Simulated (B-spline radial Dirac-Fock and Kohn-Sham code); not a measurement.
**Kohn-Sham estimates against Dirac-Fock for the levels of Es³⁵⁺**

System: Es³⁵⁺ in the configuration [Kr] 4d10 4f14 5s2 5p2.

The density-functional columns are spherical, spin-unpolarised Dirac-Kohn-Sham results without Breit or QED terms: −ε is minus the orbital energy of the initial state and ΔSCF the difference of two total energies. The reference in the last column comes from Dirac-Fock (average of configuration) total-energy differences with a finite nucleus, the Breit interaction including its frequency dependence, and self-energy and vacuum-polarisation corrections. All numbers are from a radial B-spline solver, in eV; a selection of levels is shown. For the 1s level of heavy atoms much of the gap between ΔSCF and the reference is the Breit and QED part, -955.9 eV here; for other levels the error of the functional can be larger.

```
     level    LDA −ε  LDA ΔSCF  Dirac-Fock
    K (1s)  139632.9  140525.8    139563.9
   L1 (2s)   27747.9   27936.7     27949.5
L2 (2p1/2)   26912.6   27157.7     27024.3
L3 (2p3/2)   21365.6   21550.2     21539.1
   M1 (3s)    7977.2    8045.7      8117.8
M2 (3p1/2)    7586.4    7660.1      7697.7
M3 (3p3/2)    6279.3    6342.8      6394.6
M4 (3d3/2)    5660.7    5734.8      5750.4
M5 (3d5/2)    5406.7    5477.6      5500.5
   N1 (4s)    2887.4    2924.3      2972.9
N2 (4p1/2)    2705.1    2742.3      2777.3
N3 (4p3/2)    2343.2    2377.1      2414.5
N4 (4d3/2)    2053.8    2088.3      2109.0
N5 (4d5/2)    1988.0    2021.7      2043.3
N6 (4f5/2)    1608.2    1643.9      1643.8
N7 (4f7/2)    1589.5    1624.7      1625.8
   O1 (5s)    1392.9    1414.3      1405.8
 O2,3 (5p)    1232.6    1252.2      1246.6
```

Values without a named source are computed, but for edge energies of neutral atoms, which are taken from tables.
